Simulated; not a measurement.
Valence configurations of Rf IV (all share [Rn]). Method: Dirac Kohn-Sham, PBE, spin-unpolarised, spherical densities, point nucleus; open shells are shared between the two j in proportion to 2j + 1; computed with a radial shooting solver on a logarithmic mesh with Libxc functionals. Order these by energy: 5f13 7s2; 5f13.5 7s1.5; 5f14 7s1; 5f13.5 6d0.5 7s1; 5f14 7p1; 5f13 7s1 7p1; 5f13 6d1 7s1; 5f14 6d1; 5f12 6d2 7s1; 5f14 6d0.5 7s0.5.

Answer. From the lowest, in eV above it: 5f14 7s1 0.000; 5f14 6d0.5 7s0.5 0.662; 5f14 6d1 1.412; 5f14 7p1 8.424; 5f13.5 7s1.5 9.388; 5f13.5 6d0.5 7s1 9.781; 5f13 7s2 20.208; 5f13 6d1 7s1 20.528; 5f13 7s1 7p1 29.332; 5f12 6d2 7s1 44.991. NIST lists [Rn] 5f14 7s1 as the ground configuration; this level of theory agrees among the configurations tried. The energies are those of spherical spin-averaged densities, not of single terms.

Timing: 10 timed runs behind this needed 0.21 to 0.24 s of wall time each (median 0.23 s), on one thread (processor not recorded).
